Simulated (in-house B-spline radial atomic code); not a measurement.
The numbers below are computed, except where a source is named.
## C6 from the polarisability at imaginary frequency: Ra

LC-wPBE linear response of the closed shell [Rn] 7s2, from an all-electron radial atomic-structure program (B-spline basis); scalar-relativistic (spin-free one-electron X2C), finite nucleus, no spin-orbit coupling; shells from n = 5 respond.

The dispersion coefficient of two like species is C6 = (3/π) ∫ α(iu)² du from 0 to ∞.

| u (hartree) | α(iu) (bohr³) |
| --- | --- |
| 0 | 281.6 |
| 0.03 | 255.7 |
| 0.07 | 183 |
| 0.12 | 112.5 |
| 0.2 | 59.69 |
| 0.3 | 34.96 |
| 0.45 | 21.01 |
| 0.7 | 12.31 |
| 1 | 7.873 |
| 1.5 | 4.591 |
| 2.5 | 2.256 |
| 5 | 0.8001 |

Question: Fit one oscillator, α(iu) = α(0)/(1 + u²/ω²), through u = 0.2 and estimate C6.

Answer: From α(0)/α(iu) − 1 = 281.6/59.69 − 1 = 3.7177, ω = u/√3.7177 = 0.1037 hartree (2.8 eV). London's formula gives C6 = (3/4) α(0)² ω = 0.75 × 281.6² × 0.1037 = 6169 hartree·bohr⁶, and the oscillator holds f = α(0) ω² = 3.03 electrons, of a sum of oscillator strengths of 31.0.

Question: How does that compare with the full integral?

Answer: The program's quadrature over all excitations gives C6 = 5974, so the single oscillator is off by +3.3 %. At the last point the fit gives α = 0.121 against 0.8: higher excitations, and deeper shells where there are any, keep the true curve higher at large u.

The calculation behind this took 6.4 s of wall time on one thread of Arm Neoverse N1. The host was shared with other jobs.
